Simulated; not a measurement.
The numbers below are computed, except where a source is named.
All-electron atom: B2+ in [He] 2s1 (the NIST ground configuration).

Level of theory: scalar-relativistic Kohn-Sham, exchange-only PBE, spin-polarised, spherical densities, point nucleus; open shells are filled with parallel spins first (a radial shooting solver on a logarithmic mesh with Libxc functionals).

Energy parts (hartree):
part                 energy
total             -23.34133
kinetic            23.35533
electron-nucleus  -51.10190
Hartree             7.58442
exchange           -3.17918

Orbitals (lengths in bohr, moments of r in powers of bohr; <r^-3> diverges for s and p1/2; r(90%) holds 90 % of the orbital's charge):
orbital  occ.  eigenvalue (hartree)    <r^4>  <r^-3>   <r^2>  r(90%)
1s up       1              -7.73599  0.05719       -  0.1466   0.591
1s down     1              -7.70421  0.05632       -  0.1460   0.590
2s up       1              -1.18592    16.58       -   3.109    2.51
2p up       0              -0.96318    17.88   1.564   3.037    2.56

The highest occupied level is 2s up at -32.271 eV. The density falls to 0.001 e/bohr^3 at r = 2.86 bohr.

The run behind this took 0.08 s of wall time on one thread (processor not recorded).
